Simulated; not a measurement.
Reactions of CH8AlNSi2 (`[AlH2][SiH]1C[SiH2]N1`).

Computed with an electronic-structure code on PBE0-D4/def2-TZVP structures; ΔE is electronic, products minus reactants. CCSD(T)/CBS is the MP2 limit (def2-TZVPP, def2-QZVPP) plus CCSD(T) − MP2 in def2-TZVPP, frozen cores. This one scheme is used for every species. For Br outer-core shells are correlated without core-valence functions, which leaves a few kJ/mol of doubt a bond. Scalar relativity is left out up to krypton. Each species was taken in one conformer, which may not be the lowest. Close contacts that the SMILES don't draw, and that count in the energies: Al···F 2.00 Å in `FC[S][AlH2]`.

Question: Order these by ΔE at CCSD(T)/CBS, lowest first. (Best estimate.)
A. `[AlH2][SiH]1C[SiH2]N1` + HBr → `[AlH2][Br]` + `C1[SiH2]N[SiH2]1`
B. `[AlH2][SiH]1C[SiH2]N1` + `BS` → `B[S][AlH2]` + `C1[SiH2]N[SiH2]1`
C. `[AlH2][SiH]1C[SiH2]N1` + CH₃SH → `C[S][AlH2]` + `C1[SiH2]N[SiH2]1`
D. `[AlH2][SiH]1C[SiH2]N1` + `FCS` → `FC[S][AlH2]` + `C1[SiH2]N[SiH2]1`
E. `[AlH2][SiH]1C[SiH2]N1` + `BN` → `B[NH][AlH2]` + `C1[SiH2]N[SiH2]1`

Answer: A (-43.2 kcal/mol), D (-32.4 kcal/mol), C (-30.3 kcal/mol), B (-27.7 kcal/mol), E (-22.4 kcal/mol).

Largest T1 diagnostic: 0.015, for `BS`.

Wall times of runs on species here (2 to 13 atoms): PBE0-D4/def2-TZVPP single point (12 runs), 0.35 to 5.5 s each; PBE0-D4/def2-TZVP vibrational analysis (11 runs), 3.5 s to 3.6 min each. They ran on 2 to 4 threads of various AMD EPYC, Arm Neoverse and Intel Xeon processors (where recorded). Some hosts were shared, and the program was a development build.
